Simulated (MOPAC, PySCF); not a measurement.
C₅H₁₄O₃Sn, SMILES `C[CH2][Sn]([O]C)([O]C)[O]C`, neutral singlet in the gas phase. In the def2 sets core potentials replace the inner electrons of Sn.

Z-matrix (Å, degrees):
```
Sn
O 1 1.9758
C 2 1.4019 1 122.06
H 3 1.1037 2 108.81 1 154.67
H 3 1.1052 4 107.76 2 122.92
H 3 1.1073 4 107.37 5 115.69
O 1 1.9847 2 103.04 3 -30.64
C 7 1.4004 1 121.77 2 145.14
H 8 1.1038 7 108.97 1 -152.87
H 8 1.1064 9 107.58 7 -123.24
H 8 1.1075 9 107.28 10 -115.21
O 1 1.9855 2 109.25 3 81.06
C 12 1.3997 1 120.88 2 -33.91
H 13 1.1035 12 108.72 1 176.68
H 13 1.1069 14 107.40 12 122.40
H 13 1.1081 14 107.23 15 115.22
C 1 2.1335 2 109.47 3 -157.98
H 17 1.1006 1 106.17 2 82.22
H 17 1.1006 18 107.54 1 -113.58
C 17 1.5225 18 112.25 19 -123.93
H 20 1.1001 17 111.72 18 -61.24
H 20 1.1005 21 107.49 17 122.85
H 20 1.1018 21 107.74 22 115.45
```
Charge 0, spin multiplicity 1.

All levels are single points at this geometry (PBE0-D3(BJ)/def2-SVP); Pople sets use spherical d functions. Orbital energies aren't observables, and empty levels follow the basis.

HF/6-31G* (LANL2DZ on Sn) in PySCF gives HOMO (eV) = -11.06.

**Question.** Estimate the HOMO (eV) from each of these levels: CAM-B3LYP-D3(BJ)/def2-SVP in PySCF; PBE-D3(BJ)/def2-SVP in PySCF; PBE0-D3(BJ)/def2-SVP in PySCF; B3LYP/6-31G* (LANL2DZ on Sn) in PySCF; PBE/6-31G* (LANL2DZ on Sn) in PySCF; AM1 in MOPAC; PM3 in MOPAC; PM6 in MOPAC; PM7 in MOPAC.

**Answer.** 
```tsv
level	HOMO (eV)
CAM-B3LYP-D3(BJ)/def2-SVP in PySCF	-8.71
PBE-D3(BJ)/def2-SVP in PySCF	-5.71
PBE0-D3(BJ)/def2-SVP in PySCF	-7.32
B3LYP/6-31G* (LANL2DZ on Sn) in PySCF	-6.95
PBE/6-31G* (LANL2DZ on Sn) in PySCF	-5.59
AM1 in MOPAC	-9.68
PM3 in MOPAC	-10.46
PM6 in MOPAC	-10.04
PM7 in MOPAC	-9.73
```
